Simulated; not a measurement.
Reaction (formal exchange of groups at a B–B bond): `BBC=C` + `CCN` → `BCCN` + `BC=C`

Calculated with an electronic-structure code (gas phase, PBE0-D4/def2-TZVP geometries, no zero-point term in ΔE). CCSD(T)/CBS adds triple-zeta CCSD(T) − MP2 to the extrapolated MP2 energy (def2 sets, frozen cores). DFT in def2-TZVPP. One conformer a species, not always the lowest.

CCSD(T)/CBS gives -7.7 kJ/mol.

Task: Another level gave -0.3 kJ/mol. Which?
A. MP2/def2-TZVPP
B. PBE/def2-TZVPP
C. r2SCAN/def2-TZVPP
D. B2PLYP/def2-TZVPP

Result: C. r2SCAN -0.3, B2PLYP -6.5, MP2/def2-TZVPP -12.9, PBE 3.7 kJ/mol.

Largest T1 diagnostic among the species: 0.012.

From r2SCAN to r2SCAN0 (25 % exact exchange), in def2-TZVPP and without D4, ΔE moves by −3.7 kJ/mol. Leaving LDA and LC-ωPBE aside and taking each functional with its dispersion term where it has one, the values, not all of them listed here, spread over 13.3 kJ/mol, from ωB97M-V to B97M-V.

CCSD(T)/CBS has its own doubt, a few kJ/mol and more with outer-core shells, so smaller differences from it don't rank the levels.

Wall-clock times of runs on species here (8 to 12 atoms): PBE0-D4/def2-TZVPP single point (4 runs), 1.2 to 3 s each; PBE0-D4/def2-TZVP vibrational analysis (4 runs), 47 s to 2.6 min each. They ran on 2 threads of Arm Neoverse V1 or Arm Neoverse V2 (where recorded). Some hosts were shared, so the times are rough. The program was a development build.
